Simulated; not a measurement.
Gas-phase electronic energies from the program, PBE0-D4/def2-TZVP geometries. CCSD(T)/CBS adds triple-zeta CCSD(T) − MP2 to the extrapolated MP2 energy (def2 sets, frozen cores). This one scheme is used for every species. DFT in def2-TZVPP. B3LYP here is the variant with VWN-RPA as its local correlation; programs differ in this. Elements past krypton have def2 core potentials. For Sn outer-core shells are correlated without core-valence functions, which leaves a few kJ/mol of doubt a bond. Each species was taken in one conformer, which may not be the lowest.

Consider the formal exchange of groups at the Sn–H bond: `C[O][SnH2][F]` + `CC#CNC` → `C[NH][SnH]([F])[O]C` + `C#CC`.

| level | ΔE (kJ/mol) |
| --- | --- |
| B3LYP | -38.8 |
| SCS-MP2/def2-QZVPP | -63.6 |

Q: What does CCSD(T)/CBS give? (Estimate.)

A: The calculation gave: -65.3 kJ/mol. The listed levels differ from it by 26.5, 1.7 kJ/mol.

Largest T1 diagnostic among the species: 0.014.

In def2-TZVPP, CCSD(T) changes the Hartree–Fock value by −14.9 kJ/mol (the triples alone add −2.0 kJ/mol) and MP2 changes it by −16.9 kJ/mol. The D4 term adds −5.3 kJ/mol with B3LYP and −3.0 kJ/mol with PBE0; it sums over pairs of atoms, weighted by their polarisabilities, and B3LYP, whose exchange is more repulsive, gets the larger term.

CCSD(T)/CBS has its own doubt, a few kJ/mol and more with outer-core shells, so smaller differences from it don't rank the levels.

Wall times of runs on species here (7 to 14 atoms): PBE0-D4/def2-TZVPP single point (4 runs), 0.75 to 2.5 s each on 2 to 4 threads, plus one NVIDIA H100 GPU for one of the runs; PBE0-D4/def2-TZVP vibrational analysis (2 runs), 21 to 75 s each on 4 threads. They ran on various AMD EPYC and Arm Neoverse processors (where recorded). Some hosts and some GPUs were shared, so the times are rough. The program was a development build.
